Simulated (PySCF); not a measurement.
SMILES [SiH3]C#C[Si](O)(O)O (PBE0/def2-SVP optimised geometry):

```
13

Si    -2.482    -0.323     0.000
C     -0.645    -0.323     0.000
C      0.580    -0.324     0.000
Si     2.421    -0.328     0.002
O      2.979     0.875     0.972
O      2.973    -1.771     0.562
O      2.980    -0.094    -1.525
H     -2.978    -1.026    -1.218
H     -2.978    -1.026     1.218
H     -2.979     1.083     0.000
H      2.695     1.771     0.769
H      2.689    -2.040     1.441
H      2.696    -0.718    -2.198
```

Method: PBE0/def2-TZVP (PySCF).

### Question
What are the frontier orbital energies and the dipole moment?

### Answer
HOMO-2 -9.58 eV, HOMO-1 -8.28 eV, HOMO -8.28 eV, LUMO -0.74 eV, LUMO+1 -0.74 eV; dipole moment 1.99 D.

On the same geometry PySCF with PBE/def2-TZVP gives HOMO-2 -7.86 eV, HOMO-1 -7.02 eV, HOMO -7.02 eV, LUMO -1.62 eV, LUMO+1 -1.62 eV; dipole moment 1.77 D.

Meta-Löwdin charges at PBE0/def2-TZVP: Si1 0.49, C2 -0.26, C3 -0.32, Si4 1.49, O5 -0.75, O6 -0.75, O7 -0.75, H8 -0.08, H9 -0.08, H10 -0.08, H11 0.36, H12 0.36, H13 0.36.
